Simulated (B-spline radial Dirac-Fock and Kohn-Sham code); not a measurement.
# Electron momentum distribution of Sg³⁰⁺: Compton profiles

System: seaborgium as Sg³⁰⁺, 1s2 2s2 2p6 3s2 3p6 3d10 4s2 4p6 4d10 4f14 5s2 5p6 5d8 (predicted ground configuration).

Level of theory: the impulse approximation on Dirac-Fock orbitals of the configuration average with a finite nucleus; a radial finite-basis atomic code. pz is in atomic units of momentum; subshell profiles are per electron, for a selection of subshells; open shells are spread over both j values by their weights.

| pz | J total | J 2p3/2 | J 3d3/2 | J 4s1/2 | J 5d5/2 |
| --- | --- | --- | --- | --- | --- |
| 0 | 3.894 | 0.0129 | 0.0202 | 0.0896 | 0.0944 |
| 0.45 | 3.881 | 0.0129 | 0.0202 | 0.0888 | 0.0944 |
| 0.65 | 3.868 | 0.0129 | 0.0202 | 0.0879 | 0.0944 |
| 0.95 | 3.837 | 0.0129 | 0.0202 | 0.0860 | 0.0943 |
| 1.4 | 3.767 | 0.0129 | 0.0202 | 0.0821 | 0.0941 |
| 2 | 3.622 | 0.0129 | 0.0202 | 0.0750 | 0.0927 |
| 2.9 | 3.294 | 0.0129 | 0.0202 | 0.0618 | 0.0846 |
| 4.3 | 2.645 | 0.0129 | 0.0202 | 0.0404 | 0.0544 |
| 6.2 | 1.971 | 0.0129 | 0.0202 | 0.0195 | 0.0164 |
| 9 | 1.422 | 0.0128 | 0.0198 | 0.0102 | 0.00693 |
| 13 | 0.8453 | 0.0125 | 0.0183 | 0.00912 | 0.00388 |
| 19 | 0.4261 | 0.0114 | 0.0136 | 0.00289 | 0.000655 |
| 28 | 0.1904 | 0.00874 | 0.00622 | 0.000992 | 0.000500 |
| 40 | 0.08109 | 0.00502 | 0.00169 | 0.000584 | 0.000166 |
| 59 | 0.02880 | 0.00168 | 0.000218 | 7.06e-05 | 1.92e-05 |
| 86 | 0.01048 | 0.000349 | 1.90e-05 | 2.92e-05 | 1.33e-06 |
| 120 | 0.004341 | 6.27e-05 | 1.81e-06 | 2.21e-05 | < 1e-6 |

J(0) = 3.894. The 5p3/2 subshell gives the largest part, 12 %.

Mean momentum ⟨p⟩ by subshell (a.u.): 1s1/2 152, 2s1/2 53.6, 2p1/2 68.5, 2p3/2 49.0, 3s1/2 25.6, 3p1/2 30.4, 3p3/2 24.5, 3d3/2 29.4, 3d5/2 28.0, 4s1/2 13.9, 4p1/2 15.6, 4p3/2 13.3, 4d3/2 15.1, 4d5/2 14.5, 4f5/2 16.2, 4f7/2 15.9, 5s1/2 7.76, 5p1/2 8.45, 5p3/2 7.51, 5d3/2 8.11, 5d5/2 7.87.

Values without a named source are computed, but for edge energies of neutral atoms, which are taken from tables.
